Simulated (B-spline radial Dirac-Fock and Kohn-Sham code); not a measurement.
**Scattering functions of Ga²⁵⁺**

System: Ga²⁵⁺ in the configuration [He] 2s2 2p2.

Input file task.json (cfg lists n, l and occupation; rrms is the nuclear radius in fm):

```json
{"items": [{
  "Z": 31,
  "q": 25,
  "cfg": [[1, 0, 2], [2, 0, 2], [2, 1, 2]],
  "A": 69,
  "rrms": 3.9973,
  "do": ["scatter"],
  "s": [0.0, 0.05, 0.06, 0.08, 0.09, 0.12, 0.14, 0.18, 0.22, 0.27, 0.33, 0.41, 0.5, 0.62, 0.76, 0.94, 1.16, 1.43, 1.76, 2.16, 2.67, 3.28, 4.05],
  "pz": [0, 0.1, 0.2, 0.3, 0.4, 0.5, 0.6, 0.8, 1.0, 1.2, 1.4, 1.6, 1.8, 2.0, 2.5, 3.0, 4.0, 5.0, 7.0, 10.0, 15.0, 20.0, 30.0, 40.0, 60.0, 100.0],
  "hv_scatter": [1000, 2000, 10000, 17479.3, 30000, 50000, 200000, 1000000]
}]}
```

Command: `python xray_run.py task.json out`

Level of theory: Dirac-Fock orbitals of the configuration average with a finite nucleus; a radial B-spline solver. f₀ is the Fourier transform of the spherical electron density, S the Waller-Hartree incoherent function, and s = sin θ/λ. The electron scattering factor follows from the Mott-Bethe formula f_e = 0.023934 Å⁻¹·(Z − f₀)/s².

| s (Å⁻¹) | f₀ | S | f_e (Å) |
| --- | --- | --- | --- |
| 0 | 6.000 | 0.000 | – |
| 0.05 | 5.997 | 0.005 | 239.371 |
| 0.06 | 5.995 | 0.007 | 166.240 |
| 0.08 | 5.992 | 0.012 | 93.524 |
| 0.09 | 5.989 | 0.016 | 73.902 |
| 0.12 | 5.981 | 0.028 | 41.583 |
| 0.14 | 5.974 | 0.038 | 30.559 |
| 0.18 | 5.958 | 0.063 | 18.499 |
| 0.22 | 5.937 | 0.093 | 12.394 |
| 0.27 | 5.905 | 0.139 | 8.239 |
| 0.33 | 5.859 | 0.206 | 5.525 |
| 0.41 | 5.785 | 0.313 | 3.590 |
| 0.5 | 5.685 | 0.457 | 2.424 |
| 0.62 | 5.525 | 0.679 | 1.586 |
| 0.76 | 5.308 | 0.974 | 1.065 |
| 0.94 | 4.991 | 1.387 | 0.705 |
| 1.16 | 4.566 | 1.905 | 0.470 |
| 1.43 | 4.028 | 2.508 | 0.316 |
| 1.76 | 3.402 | 3.131 | 0.213 |
| 2.16 | 2.758 | 3.693 | 0.145 |
| 2.67 | 2.157 | 4.160 | 0.097 |
| 3.28 | 1.717 | 4.505 | 0.065 |
| 4.05 | 1.422 | 4.807 | 0.043 |

f₀ starts at the number of electrons, 6, and has fallen to half at s ≈ 2.01 Å⁻¹. The sum of ⟨r²⟩ over the electrons is 0.1783 bohr². For an ion f_e diverges as s goes to zero, because of the net charge.

Values without a named source are computed, but for edge energies of neutral atoms, which are taken from tables.
